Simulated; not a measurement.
`CO[SiH](F)Cl` + `N=CF` → `F/C=N/[SiH](F)Cl` + CH₃OH at 700 K and 1 bar (ligand exchange at the Si–O bond).

Isolated molecules relaxed with PBE0-D4/def2-TZVP; ΔE leaves out vibrations. CCSD(T)/CBS adds triple-zeta CCSD(T) − MP2 to the extrapolated MP2 energy (def2 sets, frozen cores). This one scheme is used for every species. One conformer a species, not always the lowest.

```tsv
species	CCSD(T)/CBS energy (Eh)	H − E (kJ/mol)	S (J/(mol·K))
`CO[SiH](F)Cl`	-964.44325	219.0	453.7
`N=CF`	-193.72220	122.2	297.1
`F/C=N/[SiH](F)Cl`	-1042.52662	170.6	462.3
CH₃OH	-115.61712	170.8	288.5
```

H − E and S are ideal-gas, rigid-rotor, harmonic terms from PBE0-D4/def2-TZVP, for one conformer and one mirror image of each species. 1 Eh = 2625.50 kJ/mol, R = 8.31446 J/(mol·K).

Problem. By hand: ΔE, ΔH, ΔS and ΔG.

Solution. ΔE = (-1042.52662) + (-115.61712) − (-964.44325) − (-193.72220) = 0.02171 Eh = 57.0 kJ/mol. Δ(H − E) = 170.6 + 170.8 − 219.0 − 122.2 = 0.2, so ΔH = 57.2 kJ/mol. ΔS = 462.3 + 288.5 − 453.7 − 297.1 = 0.0 J/(mol·K). ΔG = 57.2 − 700 × (0.0)/1000 = 57.2 kJ/mol.

Problem. By hand: the equilibrium constant, and the temperature at which ΔG would vanish if ΔH and ΔS stayed fixed.

Solution. log₁₀ K = −ΔG/(RT ln 10) = -4.3. With ΔH or ΔS at zero there is no such temperature.

The number of gas molecules stays the same, so ΔS is small and ΔH decides. A doubt of 5 kJ/mol in ΔE shifts log₁₀ K by 0.4 here. Other conformers and mirror images would add mixing entropy, several J/(mol·K) or more a flexible species. These are equilibria of isolated gas molecules and say nothing of rates. Largest T1 diagnostic: 0.013 (customary marks: 0.02 for closed shells, 0.045 for open ones).

ΔS is within the doubt of such terms, so its sign, and with it that verdict, could turn.

Wall-clock times of runs on species here (5 to 9 atoms): PBE0-D4/def2-TZVP relaxation (4 runs), 6 to 51 s each; PBE0-D4/def2-TZVP vibrational analysis (4 runs), 18 s to 2.3 min each. They ran on 2 to 4 threads of Arm Neoverse V2 or Intel Xeon 6975P-C (where recorded). Some hosts were shared, so the times are rough. The program was a development build.
